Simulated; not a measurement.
CH4OSeSi (`O[SiH]1C[Se]1`) at its PBE0-D4/def2-TZVP geometry, where that method's forces vanish. Total charge 0; spin multiplicity 1.

```json
{"atom": "O1", "x (Å)": "0.6969", "y (Å)": "-1.6170", "z (Å)": "-0.4842"}
{"atom": "Si2", "x (Å)": "-0.2266", "y (Å)": "-0.2698", "z (Å)": "-0.4992"}
{"atom": "C3", "x (Å)": "-0.1471", "y (Å)": "0.7758", "z (Å)": "0.9902"}
{"atom": "Se4", "x (Å)": "0.6571", "y (Å)": "1.7634", "z (Å)": "-0.6046"}
{"atom": "H5", "x (Å)": "0.9474", "y (Å)": "-2.0138", "z (Å)": "-1.3197"}
{"atom": "H6", "x (Å)": "-1.5075", "y (Å)": "-0.4909", "z (Å)": "-1.2014"}
{"atom": "H7", "x (Å)": "0.6045", "y (Å)": "0.5674", "z (Å)": "1.7449"}
{"atom": "H8", "x (Å)": "-1.0246", "y (Å)": "1.2849", "z (Å)": "1.3739"}
```

Q: For each bond, give half the difference of the two atoms' forces along it (eV/Å; positive pushes the atoms apart) under PBE-D4, r2SCAN-D4, B3LYP-D4, ωB97M-V in def2-TZVPP. (Estimate.)

A: the program gave:
```tsv
bond	length (Å)	PBE-D4	r2SCAN-D4	B3LYP-D4	ωB97M-V
O1–Si2	1.633	0.30	0.06	0.12	0.14
O1–H5	0.958	0.31	0.01	-0.02	-0.06
Si2–C3	1.821	0.08	0.04	0.13	-0.01
Si2–Se4	2.219	0.23	0.09	0.29	-0.01
Si2–H6	1.477	-0.05	-0.04	-0.18	-0.18
C3–Se4	2.041	0.30	0.22	0.42	0.02
C3–H7	1.085	0.07	-0.04	-0.12	-0.06
C3–H8	1.085	0.07	-0.05	-0.12	-0.07
```

B3LYP here is the variant with VWN-RPA as its local correlation; programs differ in this.

Wall times of runs on this molecule (8 atoms): PBE-D4/def2-TZVPP single point, 1.9 s; PBE0-D4/def2-TZVPP single point, 2.5 s; r2SCAN-D4/def2-TZVPP single point, 4.1 s; B97M-V/def2-TZVPP single point, 7.5 s; PBE0-D4/def2-TZVP relaxation, 25 s; PBE0-D4/def2-TZVP vibrational analysis, 93 s. They ran on 4 threads of Arm Neoverse V1. The hosts were shared, so the times are rough. The program was a development build.
